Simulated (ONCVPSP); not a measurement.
## americium: ONCV pseudisation with revPBE, scalar-relativistic reference atom.

```
Element                 : Am
Generator               : ONCVPSP 4.0.1
Type                    : optimised norm-conserving Vanderbilt (ONCV)
Functional              : revPBE
Relativity              : scalar-relativistic
Frozen core             : [Xe] 4f14 5d10
Valence charge          : 17
Reference configuration : 5f7 6s2 6p6 7s1 7p1
Partial waves           : 6s+7s: rc 2.25 bohr, ncon 3, nbas 7, qcut 4.3 1/bohr, 2 projectors; 6p+7p: rc 2.80 bohr, ncon 4, nbas 8, qcut 4.7 1/bohr, 2 projectors; d scattering state at 0.04 Ha: rc 2.10 bohr, ncon 3, nbas 8, qcut 5.4 1/bohr, 1 projector; 5f: rc 1.55 bohr, ncon 5, nbas 10, qcut 10.8 1/bohr, local
Local potential         : the f channel
Core correction         : Teter function, fcfact 1.75, rcfact 1.6
```

In the d channel the program set the typed energies aside and used 0.050 Ha.

Poles of the logarithmic derivatives, all-electron (AE) and pseudo (PS). Narrow ghost or core levels that the grid stepped over were put in at their known energies. s: poles at -1.7, 3.6 (AE) and -1.7, 3.2 (PS) Ha. p: poles at -0.8, 2.5 (AE) and -1.6, -0.8, 2.5 (PS) Ha. d: poles at 1.9 (AE) and -0.2, 2.0 (PS) Ha. f: poles at 0.8 (AE) and 0.9 (PS) Ha. Test radii: s 2.28, p 2.83, d 2.13, f 1.58 bohr.

* Cutoffs needed: 48 Ha and 54 Ha (the cutoffs (Ha) at which the residual kinetic energy of the hardest occupied pseudo-wave falls to 1 and 0.1 mHa per electron)
* Ghost test: ghosts flagged at negative energy: s at -159.8 eV, p at -42.6 eV, d at -6.6 eV; no localised positive-energy state flagged; a true bound ghost makes a file unfit for plane-wave use
* Largest excitation error: -49 meV (all-electron minus pseudo) for 5f7 6s2 6p6 6d1 7s0 7p0, out of 4 test configurations
* rms error of d²Exc/dni dnj: 4.00 mHa without and 1.80 mHa with the model core

Timing: the ONCVPSP run behind this needed 8.2 s of wall time on one thread (processor not recorded).
